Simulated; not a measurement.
Reactions of `C=C(F)BC`.

Computed with an electronic-structure code on PBE0-D4/def2-TZVP structures; ΔE is electronic, products minus reactants. CCSD(T)/CBS adds triple-zeta CCSD(T) − MP2 to the extrapolated MP2 energy (def2 sets, frozen cores). This one scheme is used for every species. Double bonds are as drawn, so ΔE can hold a change between cis and trans. Elements past krypton have def2 core potentials. For I outer-core shells are correlated without core-valence functions, which leaves a few kJ/mol of doubt a bond. One conformer a species, not always the lowest. Close contacts that the SMILES don't draw, and that count in the energies: S···B 2.13 Å in `CB[SiH](O)S`; Cl···B 2.39 Å in `CBC(F)Cl`.

```csv
reaction,MP2/CBS(def2) (eV),HF/CBS(def2) (eV)
`C=C(F)BC` → `B/C=C/CF`,0.51,0.38
`C=C(F)BC` + H₂O → `CBO` + `C=CF`,-1.19,-1.36
`C=C(F)BC` + `O[SiH](S)Cl` → `CB[SiH](O)S` + `C=C(F)Cl`,2.33,3.01
`C=C(F)BC` → `B/C=C(/C)F`,0.13,0.09
`C=C(F)BC` + `CC(Cl)Cl` → `C=C(F)BCl` + `CC(C)Cl`,-1.30,-1.35
`C=C(F)BC` + `OCO` → `CBOCO` + `C=CF`,-1.19,-1.29
`C=C(F)BC` → `FB1CCC1`,-1.99,-1.65
`C=C(F)BC` + `FCCl` → `CBC(F)Cl` + `C=CF`,0.15,0.28
`C=C(F)BC` + H₂S → `C=C(F)BS` + CH₄,-1.03,-0.88
`C=C(F)BC` + HI → `C=C(I)BC` + H–F,-0.69,-0.07
```

(1) Give the CCSD(T)/CBS values in the same order. (An estimate is asked.)

Largest T1 diagnostic: 0.014, for `C=C(F)BS`.

Results:

(1) The program gave: 0.52, -1.20, 2.33, 0.17, -1.28, -1.19, -1.83, 0.15, -0.98, -0.49 eV.

Wall times of runs on species here (2 to 12 atoms): PBE0-D4/def2-TZVP relaxation (22 runs), 0.6 to 45 s each; PBE0-D4/def2-TZVP vibrational analysis (17 runs), 0.8 s to 3.4 min each. They ran on 2 to 4 threads of various AMD EPYC, Arm Neoverse and Intel Xeon processors (where recorded). Some hosts were shared, and the program was a development build.
